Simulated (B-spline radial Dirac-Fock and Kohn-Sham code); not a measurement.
## What relativity does to the binding energies of Po⁴⁴⁺

System: polonium as Po⁴⁴⁺, configuration [Kr] 4d4.

Both columns are ΔSCF binding energies of the configuration average from an atomic code on a B-spline grid: non-relativistic Hartree-Fock with a point nucleus, and Dirac-Fock with a finite nucleus and the Coulomb interaction alone, averaged over the two j levels with weights 2j+1.

```csv
shell,Hartree-Fock (eV),Dirac-Fock (eV),shift (eV),shift (%)
1s,85728.7,95767.8,+10039.17,+11.71
2s,16406.6,19140.3,+2733.77,+16.66
2p,15869.3,16806.8,+937.58,+5.91
3s,5527.1,6246.4,+719.29,+13.01
3p,5276.1,5557.7,+281.67,+5.34
3d,4817.0,4804.9,-12.07,-0.25
4s,2569.4,2810.4,+241.05,+9.38
4p,2449.2,2548.7,+99.52,+4.06
4d,2253.6,2259.7,+6.12,+0.27
```

Relativity binds 1s, 2s, 2p, 3s, 3p, 4s, 4p, 4d more strongly, among those listed most of all 2s in relative terms, and 3d more weakly, because the contracted s and p shells screen the nucleus better.

Values without a named source are computed, but for edge energies of neutral atoms, which are taken from tables.
